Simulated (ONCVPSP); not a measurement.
dysprosium (Dy): ONCV pseudisation with LDA (Perdew-Wang 92), scalar-relativistic reference atom.

Input for ONCVPSP 4.0.1:

```
# ATOM AND REFERENCE CONFIGURATION
# atsym  z   nc   nv     iexc    psfile
  Dy 66.00   10    4  -001012      upf
#
#   n    l    f
    1    0    2.00
    2    0    2.00
    2    1    6.00
    3    0    2.00
    3    1    6.00
    3    2   10.00
    4    0    2.00
    4    1    6.00
    4    2   10.00
    4    3    9.00
    5    0    2.00
    5    1    6.00
    5    2    1.00
    6    0    1.50
#
# PSEUDOPOTENTIAL AND OPTIMIZATION
# lmax
    2
#
#   l,   rc,      ep,       ncon, nbas, qcut
    0    1.90    0.00    4    7    7.00
    1    2.40    0.00    4    9    4.50
    2    2.70    0.00    4    9    5.00
#
# LOCAL POTENTIAL
# lloc, lpopt,  rc(5),   dvloc0
    4    5    1.55    3.00
#
# VANDERBILT-KLEINMAN-BYLANDER PROJECTORs
# l, nproj, debl
    0    2    2.80
    1    3    0.70
    2    2    2.30
#
# MODEL CORE CHARGE
# icmod, fcfact, rcfact
    3    3.00    1.65
#
# LOG DERIVATIVE ANALYSIS
# epsh1, epsh2, depsh
   -4.00    5.00    0.02
#
# OUTPUT GRID
# rlmax, drl
    6.00    0.01
#
# TEST CONFIGURATIONS
# ncnf
    4
# nvcnf
#   n    l    f
    4
    5    0    2.00
    5    1    6.00
    5    2    1.00
    6    0    2.00
#
    4
    5    0    2.00
    5    1    6.00
    5    2    1.00
    6    0    1.00
#
    4
    5    0    2.00
    5    1    6.00
    5    2    1.00
    6    0    0.00
#
    5
    5    0    2.00
    5    1    6.00
    5    2    1.00
    6    0    1.00
    6    1    1.00
#
```

Command:

```bash
oncvpsp.x < Dy.dat > Dy.out
```

Output (shortened: citation, most of the input echo, consistency checks and plot data are left out):

```
ONCVPSP  (Optimized Norm-Conservinng Vanderbilt PSeudopotential)
scalar-relativistic version 4.0.1

#   n    l    f        energy (Ha)
    1    0    2.00    -1.9706097E+03
    2    0    2.00    -3.2850562E+02
    2    1    6.00    -2.9163437E+02
    3    0    2.00    -7.3419401E+01
    3    1    6.00    -6.2101790E+01
    3    2   10.00    -4.7518493E+01
    4    0    2.00    -1.4808685E+01
    4    1    6.00    -1.1075916E+01
    4    2   10.00    -5.9914019E+00
    4    3    9.00    -4.5949763E-01
    5    0    2.00    -2.0609230E+00
    5    1    6.00    -1.1662291E+00
    5    2    1.00    -1.9729587E-01
    6    0    1.50    -2.5800112E-01

Reference configufation results
  iterations    31
  all-electron total energy (Ha)   -1.21490883D+04

Begin loop to  construct optimized pseudo wave functions
and semi-local pseudopoentials for all angular momenta

Calculating optimized projector #   1

 for l=   0

    Fraction of norm inside rc  0.916979
    Optimizing pswf for qcut=   7.00 a_B^-1,  ecut=  24.52 Ha
    Residual kinetic energy error=  5.34D-07 Ha

    Energy error per electron        Cutoff
         Ha          eV             Ha
         0.01000     0.27211       12.64
         0.00100     0.02721       16.26
         0.00010     0.00272       19.24
         0.00001     0.00027       21.72

Calculating optimized projector #   2

 for l=   0

    Fraction of norm inside rc  0.052871
    Optimizing pswf for qcut=   7.00 a_B^-1,  ecut=  24.52 Ha
    Residual kinetic energy error=  4.68D-07 Ha

    Energy error per electron        Cutoff
         Ha          eV             Ha
         0.01000     0.27211        9.81
         0.00100     0.02721       14.74
         0.00010     0.00272       18.46
         0.00001     0.00027       21.39

WARNING wellstate: negative energy specified for n= 6 l=  1
WARNING scattering state with energy  0.25000000
WARNING will be used for the first projector

   Wellstate for l =  1  n =  7
     eigenvalue =   0.2500
     asymptotic potential =   0.7500
     half-point radius =  8.4162

   Wellstate for l =  1  n =  7
     eigenvalue =   0.9500
     asymptotic potential =   1.4500
     half-point radius =  4.6323

Calculating optimized projector #   1

 for l=   1

    Fraction of norm inside rc  0.936854
    Optimizing pswf for qcut=   4.50 a_B^-1,  ecut=  10.14 Ha
    Residual kinetic energy error=  1.42D-05 Ha

    Energy error per electron        Cutoff
         Ha          eV             Ha
         0.01000     0.27211        5.94
         0.00100     0.02721        7.65
         0.00010     0.00272        9.02
         0.00001     0.00027       11.25

Calculating optimized projector #   2

 for l=   1

    Fraction of norm inside rc  0.066131
    Optimizing pswf for qcut=   4.50 a_B^-1,  ecut=  10.14 Ha
    Residual kinetic energy error=  5.42D-06 Ha

    Energy error per electron        Cutoff
         Ha          eV             Ha
         0.01000     0.27211        4.60
         0.00100     0.02721        6.51
         0.00010     0.00272        8.12
         0.00001     0.00027        9.69

Calculating optimized projector #   3

 for l=   1

    Fraction of norm inside rc  0.164446
    Optimizing pswf for qcut=   4.50 a_B^-1,  ecut=  10.14 Ha
    Residual kinetic energy error=  3.17D-05 Ha

    Energy error per electron        Cutoff
         Ha          eV             Ha
         0.01000     0.27211        5.61
         0.00100     0.02721        7.40
         0.00010     0.00272        9.19
         0.00001     0.00027       18.21

   Wellstate for l =  2  n =  8
     eigenvalue =   2.1027
     asymptotic potential =   2.6027
     half-point radius =  5.3370

Calculating optimized projector #   1

 for l=   2

    Fraction of norm inside rc  0.601817
    Optimizing pswf for qcut=   5.00 a_B^-1,  ecut=  12.49 Ha
    Residual kinetic energy error=  2.11D-06 Ha

    Energy error per electron        Cutoff
         Ha          eV             Ha
         0.01000     0.27211        6.18
         0.00100     0.02721        8.39
         0.00010     0.00272       10.14
         0.00001     0.00027       11.51

Calculating optimized projector #   2

 for l=   2

    Fraction of norm inside rc  0.172328
    Optimizing pswf for qcut=   5.00 a_B^-1,  ecut=  12.49 Ha
    Residual kinetic energy error=  3.68D-05 Ha

    Energy error per electron        Cutoff
         Ha          eV             Ha
         0.01000     0.27211        8.08
         0.00100     0.02721       10.20
         0.00010     0.00272       11.77
         0.00001     0.00027       16.97

Construct Vanderbilt / Kleinmman-Bylander projectors

B matrix Hermiticity error, ll=   0
   1   2    1.7454E-04

  Orthonormal projector coefficients  7.4698E+00 -7.1048E-02

B matrix Hermiticity error, ll=   1
   1   2   -9.6609E-05
   1   3   -2.0634E-04
   2   3   -2.6052E-05

  Orthonormal projector coefficients  4.3501E+00  1.1915E+00  2.9053E-01

B matrix Hermiticity error, ll=   2
   1   2    9.9978E-05

  Orthonormal projector coefficients  8.3842E+00  5.1010E-01

Model core correction analysis
  based on d2Exc/dn_idn_j

d2excae - all-electron derivatives

   -2.377015D-02   -2.115814D-02   -8.717216D-03   -2.074366D-03
   -2.115812D-02   -2.143739D-02   -1.215334D-02   -3.749971D-03
   -8.717158D-03   -1.215307D-02   -1.811259D-02   -1.700085D-02
   -2.074275D-03   -3.749415D-03   -1.699356D-02   -2.693784D-02

d2excps - pseudofunction derivatives with no core correction

   -4.042164D-02   -3.311415D-02   -1.167394D-02   -3.459508D-03
   -3.311509D-02   -2.993221D-02   -1.472691D-02   -4.874042D-03
   -1.167422D-02   -1.472673D-02   -1.997468D-02   -1.777306D-02
   -3.459621D-03   -4.873484D-03   -1.776548D-02   -2.768254D-02

rms 2nd derivative error    6.507985E-03

rmatch, rhocmatch    1.1138    5.3373

Teter function model core charge with specified parameters

d2excps - pseudofunction derivatives with core correction

   -2.538855D-02   -2.164194D-02   -8.599716D-03   -2.370356D-03
   -2.164200D-02   -2.062878D-02   -1.166784D-02   -4.029926D-03
   -8.599612D-03   -1.166742D-02   -1.832764D-02   -1.744945D-02
   -2.370252D-03   -4.029284D-03   -1.744183D-02   -2.750592D-02

rms 2nd derivative error    5.779024E-04

Pseudoatom total energy  -38.892531

Diagnostic tests using Vanderbilt-Kleinman-Bylander pseudopotentials
  1 or more projectors used as specified by nproj input data

   l    rcore       rmatch      e in        delta e   norm test  slope test

   0   1.9082180   1.9661556  -2.0609230  -0.0000043   1.0001819   1.0001777
   0   1.9082180   1.9661556  -0.2580011   0.0000021   1.0000256   1.0000285

   1   2.4096237   2.4827851  -1.1662291   0.0000007   1.0001051   1.0001059
   1   2.4096237   2.4827851   0.2500000   0.0000085   1.0001650   1.0001650
   1   2.4096237   2.4827851   0.9500000   0.0000158   1.0001617   1.0001617

   2   2.7158692   2.7983289  -0.1972959   0.0000014   1.0000190   1.0000334
   2   2.7158692   2.7983289   2.1027041   0.0000281   1.0001904   1.0001904

 Testing for bound ghosts
   n   l    E NL Schr. Eq   E Basis Diag.   E Cutoff

   1   0       -2.060927       -2.060920     52.17
   2   0       -0.257999       -0.211223     52.17

   2   1       -1.166228       -1.166228     86.43

   3   2       -0.197294       -0.196217     60.05

 Testing for highly-localized positive-energy ghosts
       l    <radius>/rc     E Basis Diag.   E Cutoff

       0        0.956410        8.893525     52.17  WARNING - GHOST(+)

       2        0.288015       17.211311     60.05  WARNING - GHOST(+)

Test configuration 0

   n   l     f        eae           eps        diff
   1   0  2.0000-1970.60968793
   2   0  2.0000 -328.50561994
   2   1  6.0000 -291.63436950
   3   0  2.0000  -73.41940140
   3   1  6.0000  -62.10178981
   3   2 10.0000  -47.51849284
   4   0  2.0000  -14.80868469
   4   1  6.0000  -11.07591588
   4   2 10.0000   -5.99140188
   4   3  9.0000   -0.45949763
   5   0  2.0000   -2.06092298   -2.06092732   -4.34D-06
   5   1  6.0000   -1.16622909   -1.16622838    7.12D-07
   5   2  1.0000   -0.19729587   -0.19729447    1.40D-06
   6   0  1.5000   -0.25800112   -0.25799906    2.07D-06

    Total energies and differences
      AE_ref= -1.21490883D+04  AE_tst= -1.21490883D+04  dif=  0.00D+00
      PS_ref= -3.88925311D+01  PS_tst= -3.88925311D+01  dif= -7.11D-14
      PSP excitation error=  7.11D-14

Test configuration 1

   n   l     f        eae           eps        diff
   1   0  2.0000-1970.49459674
   2   0  2.0000 -328.39105420
   2   1  6.0000 -291.51977177
   3   0  2.0000  -73.30496310
   3   1  6.0000  -61.98734839
   3   2 10.0000  -47.40406238
   4   0  2.0000  -14.69419028
   4   1  6.0000  -10.96140938
   4   2 10.0000   -5.87689526
   4   3  9.0000   -0.34503516
   5   0  2.0000   -1.94635370   -1.94573147    6.22D-04
   5   1  6.0000   -1.05181331   -1.05136120    4.52D-04
   5   2  1.0000   -0.09098360   -0.09093713    4.65D-05
   6   0  2.0000   -0.16201328   -0.16205410   -4.08D-05

    Total energies and differences
      AE_ref= -1.21490883D+04  AE_tst= -1.21491930D+04  dif= -1.05D-01
      PS_ref= -3.88925311D+01  PS_tst= -3.89972348D+01  dif= -1.05D-01
      PSP excitation error=  3.86D-05

Test configuration 2

   n   l     f        eae           eps        diff
   1   0  2.0000-1970.73675236
   2   0  2.0000 -328.63202194
   2   1  6.0000 -291.76081573
   3   0  2.0000  -73.54553295
   3   1  6.0000  -62.22792683
   3   2 10.0000  -47.64463193
   4   0  2.0000  -14.93490187
   4   1  6.0000  -11.20215796
   4   2 10.0000   -6.11765873
   4   3  9.0000   -0.58566107
   5   0  2.0000   -2.18719793   -2.18818831   -9.90D-04
   5   1  6.0000   -1.29205001   -1.29277863   -7.29D-04
   5   2  1.0000   -0.31328729   -0.31339929   -1.12D-04
   6   0  1.0000   -0.36037426   -0.36029847    7.58D-05

    Total energies and differences
      AE_ref= -1.21490883D+04  AE_tst= -1.21489340D+04  dif=  1.54D-01
      PS_ref= -3.88925311D+01  PS_tst= -3.87381780D+01  dif=  1.54D-01
      PSP excitation error= -2.49D-05

Test configuration 3

   n   l     f        eae           eps        diff
   1   0  2.0000-1971.01985332
   2   0  2.0000 -328.91330451
   2   1  6.0000 -292.04222634
   3   0  2.0000  -73.82585054
   3   1  6.0000  -62.50826235
   3   2 10.0000  -47.92500577
   4   0  2.0000  -15.21548332
   4   1  6.0000  -11.48282706
   4   2 10.0000   -6.39839845
   4   3  9.0000   -0.86605444
   5   0  2.0000   -2.46782935   -2.47188165   -4.05D-03
   5   1  6.0000   -1.57077949   -1.57379497   -3.02D-03
   5   2  1.0000   -0.56661555   -0.56705063   -4.35D-04

    Total energies and differences
      AE_ref= -1.21490883D+04  AE_tst= -1.21484671D+04  dif=  6.21D-01
      PS_ref= -3.88925311D+01  PS_tst= -3.82714262D+01  dif=  6.21D-01
      PSP excitation error=  1.35D-04

Test configuration 4

   n   l     f        eae           eps        diff
   1   0  2.0000-1970.54505874
   2   0  2.0000 -328.44103536
   2   1  6.0000 -291.56974843
   3   0  2.0000  -73.35480736
   3   1  6.0000  -62.03719053
   3   2 10.0000  -47.45390680
   4   0  2.0000  -14.74419912
   4   1  6.0000  -11.01144508
   4   2 10.0000   -5.92695316
   4   3  9.0000   -0.39503885
   5   0  2.0000   -1.99666272   -1.99697319   -3.10D-04
   5   1  6.0000   -1.10154225   -1.10177556   -2.33D-04
   5   2  1.0000   -0.13057535   -0.13063884   -6.35D-05
   6   0  1.0000   -0.19152246   -0.19152171    7.55D-07
   6   1  1.0000   -0.07370056   -0.07371786   -1.73D-05

    Total energies and differences
      AE_ref= -1.21490883D+04  AE_tst= -1.21490788D+04  dif=  9.53D-03
      PS_ref= -3.88925311D+01  PS_tst= -3.88830149D+01  dif=  9.52D-03
      PSP excitation error=  1.58D-05
```

The run took about 4.8 s on one core of a shared server CPU.
